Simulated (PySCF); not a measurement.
## From orbital energies to the Hartree-Fock energy

System: Ga (SMILES [Ga+]), charge +1, singlet. Level: HF/def2-SVP (PySCF). Sums are taken with unrounded values, so a last digit can differ.

Occupied orbital energies (Eh, each doubly occupied): -379.08971, -48.45938, -42.79691, -42.79691, -42.79691, -6.69962, -4.78818, -4.78818, -4.78818, -1.49735, -1.49735, -1.49735, -1.49735, -1.49735, -0.68737. One-electron energy -2675.18416 Eh, nuclear repulsion 0.00000 Eh.

**Question.** Work out the total energy, and say why twice the sum of orbital energies isn't the electronic energy.

**Answer.** Twice the sum of the occupied levels is -1170.35623 Eh. It holds the one-electron energy once and the electron-electron energy twice, since each pair is counted from both sides: 2Σε = E1 + 2 E2. So E2 = (-1170.35623 - (-2675.18416))/2 = 752.41396 Eh, and E = E1 + E2 + E_nuc = -1922.77019 Eh. PySCF's converged energy is -1922.77019 Eh.
